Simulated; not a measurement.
Results of a calculation; reference values are marked as such.
Species: Ts13+. Configuration: [Rn] 5f14 6d(3/2: 4, 5/2: 0) (not the ground configuration). Code: a radial shooting solver on a logarithmic mesh with Libxc functionals. Model: Dirac Kohn-Sham, BLYP, spin-unpolarised, spherical densities, finite nucleus; Fermi nuclear charge, rms radius 6.13 fm (estimated from 0.836 A^(1/3) + 0.57 fm).

Unscreened Slater integrals over Kohn-Sham orbitals (cm^-1). Large and small components are both included. Empty in this configuration: 6d5/2.

integral,value
"F0(6d3/2,6d3/2)",170860
"F2(6d3/2,6d3/2)",93811
"F0(6d3/2,6p3/2)",180230
"F2(6d3/2,6p3/2)",97653
"G1(6d3/2,6p3/2)",121300
"G3(6d3/2,6p3/2)",77823
"F0(6d3/2,5f7/2)",204860
"F2(6d3/2,5f7/2)",73456
"G3(6d3/2,5f7/2)",23721
"G5(6d3/2,5f7/2)",19751
"F0(6d3/2,5f5/2)",205650
"F2(6d3/2,5f5/2)",72184
"G1(6d3/2,5f5/2)",23153
"G3(6d3/2,5f5/2)",22587
"F0(6d3/2,6d5/2)",167370
"F2(6d3/2,6d5/2)",91732
"G2(6d3/2,6d5/2)",91104
"G4(6d3/2,6d5/2)",63245
"F0(6p3/2,6p3/2)",192090
"F2(6p3/2,6p3/2)",106110
"F0(6p3/2,5f7/2)",224900
"F2(6p3/2,5f7/2)",89828
"G2(6p3/2,5f7/2)",35762
"G4(6p3/2,5f7/2)",30433
"F0(6p3/2,5f5/2)",225900
"F2(6p3/2,5f5/2)",88470
"G2(6p3/2,5f5/2)",33616
"G4(6p3/2,5f5/2)",28922
"F0(6p3/2,6d5/2)",175890
"F2(6p3/2,6d5/2)",93961
"G1(6p3/2,6d5/2)",112800
"G3(6p3/2,6d5/2)",72534
"F0(5f7/2,5f7/2)",315220
"F2(5f7/2,5f7/2)",162180
"F4(5f7/2,5f7/2)",109160
"F6(5f7/2,5f7/2)",81619
"F0(5f7/2,5f5/2)",318600
"F2(5f7/2,5f5/2)",163700
"F4(5f7/2,5f5/2)",110160
"G2(5f7/2,5f5/2)",163040
"G4(5f7/2,5f5/2)",109780
"G6(5f7/2,5f5/2)",82094
"F0(5f7/2,6d5/2)",198160
"F2(5f7/2,6d5/2)",68314
"F4(5f7/2,6d5/2)",36088
"G1(5f7/2,6d5/2)",20808
"G3(5f7/2,6d5/2)",20714
"G5(5f7/2,6d5/2)",17455
"F0(5f5/2,5f5/2)",322120
"F2(5f5/2,5f5/2)",165450
"F4(5f5/2,5f5/2)",111360
"F0(5f5/2,6d5/2)",198880
"F2(5f5/2,6d5/2)",67109
"F4(5f5/2,6d5/2)",35091
"G1(5f5/2,6d5/2)",19599
"G3(5f5/2,6d5/2)",19767
"G5(5f5/2,6d5/2)",16732
"F0(6d5/2,6d5/2)",164180
"F2(6d5/2,6d5/2)",90260
"F4(6d5/2,6d5/2)",62632

Run time: the run behind this needed 0.26 s of wall time on one thread (processor not recorded).
